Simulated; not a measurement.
Species: Tm4+. Configuration: [Xe] 4f11. Calculated with a radial shooting solver on a logarithmic mesh with Libxc functionals: non-relativistic Kohn-Sham, exchange-only PBE, spin-unpolarised, spherical densities, point nucleus; relativity is left out, which matters for an element this heavy.

Unscreened Slater integrals over Kohn-Sham orbitals (cm^-1).

\begin{tabular}{lr}
integral & value \\ \hline
F0(4f,4f) & 294820 \\
F2(4f,4f) & 141400 \\
F4(4f,4f) & 88968 \\
F6(4f,4f) & 64078 \\
F0(4f,5p) & 171570 \\
F2(4f,5p) & 54647 \\
G2(4f,5p) & 24337 \\
G4(4f,5p) & 19597 \\
F0(4f,5s) & 185540 \\
G3(4f,5s) & 26790 \\
F0(4f,4d) & 317610 \\
F2(4f,4d) & 153730 \\
F4(4f,4d) & 98416 \\
G1(4f,4d) & 179180 \\
G3(4f,4d) & 113560 \\
G5(4f,4d) & 80577 \\
F0(5p,5p) & 140600 \\
F2(5p,5p) & 76251 \\
F0(5p,5s) & 147120 \\
G1(5p,5s) & 101570 \\
F0(5p,4d) & 176310 \\
F2(5p,4d) & 47768 \\
G1(5p,4d) & 12700 \\
G3(5p,4d) & 12538 \\
F0(5s,5s) & 154860 \\
F0(5s,4d) & 191460 \\
G2(5s,4d) & 16593 \\
F0(4d,4d) & 347170 \\
F2(4d,4d) & 176760 \\
F4(4d,4d) & 118380 \\
\end{tabular}

Derived for the open shells (J is the average intra-shell exchange parameter used in DFT+U). 4f: F4/F2 = 0.629, F6/F2 = 0.453, J = (286 F2 + 195 F4 + 250 F6)/6435 = 11470 cm^-1.

Run time: the calculation behind this took 0.1 s of wall time on one thread (processor not recorded).
